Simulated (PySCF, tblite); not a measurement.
Isomers of C6H9O3 (doublet state). Calculated harmonic vibrations of the isolated species, GFN2-xTB (tblite), most abundant isotopes, no scaling. Against measured fundamentals such values can be off by several per cent, at times by over 20. One conformer each. Open shells enter through the occupations alone, without spin polarisation, and single modes of such species can be off by tens of per cent.

Electronic energies: B3LYP/pcH-1 single points on the GFN2-xTB geometries (PySCF, gas phase).

```tsv
SMILES	electronic energy, lowest = 0 (kJ/mol)
C[CH]CC(=O)OC(C)=O	0.0
[CH2][C@H]1C[C@@H]2OCO[C@H]1O2	142.8
[CH2]C(=C)[C@H](CO)OC=O	65.8
```

Question: How do GFN2-xTB zero-point energies change the relative energies?

Answer: 
```
                        SMILES  ZPE (kJ/mol)  of it from modes above 1550 cm⁻¹  electronic (kJ/mol)  with ZPE, lowest = 0 (kJ/mol)  lowest mode (cm⁻¹)  rings
            C[CH]CC(=O)OC(C)=O         360.9                             184.2                  0.0                            0.0                  34      0
       [CH2]C(=C)[C@H](CO)OC=O         362.5                             175.6                 65.8                           67.4                  33      0
[CH2][C@H]1C[C@@H]2OCO[C@H]1O2         375.2                             162.0                142.8                          157.0                 132      2
```

The zero-point energies span 14.3 kJ/mol, from `C[CH]CC(=O)OC(C)=O` to `[CH2][C@H]1C[C@@H]2OCO[C@H]1O2`. The order is unchanged.

Question: And how do the electronic energies of GFN2-xTB itself compare?

Answer: `C[CH]CC(=O)OC(C)=O` 0.0; `[CH2]C(=C)[C@H](CO)OC=O` 89.8; `[CH2][C@H]1C[C@@H]2OCO[C@H]1O2` 8.8 kJ/mol, lowest = 0. Against the energies above, taken from the same isomer `C[CH]CC(=O)OC(C)=O`, the largest difference is 134.0 kJ/mol.

Question: What do entropy and thermal enthalpy add at 298.15 K and 1 bar (rigid rotor, harmonic oscillator, one conformer each)?

Answer: 
| SMILES | point group | symmetry number | S (J/(mol K)) | H − H(0) (kJ/mol) | ZPE + H − H(0) − TS (kJ/mol) |
| --- | --- | --- | --- | --- | --- |
| C[CH]CC(=O)OC(C)=O | C1 | 1 | 447.0 | 31.56 | 259.2 |
| [CH2]C(=C)[C@H](CO)OC=O | C1 | 1 | 415.8 | 28.52 | 267.0 |
| [CH2][C@H]1C[C@@H]2OCO[C@H]1O2 | C1 | 1 | 358.7 | 22.31 | 290.5 |

S holds R ln(2S + 1) for the spin.

Wall time of the runs with 18 atoms in the input: PySCF (3 runs), 1.7 to 1.9 min each. They ran on one thread of Arm Neoverse V1 or Arm Neoverse V2. The hosts were shared with other jobs.
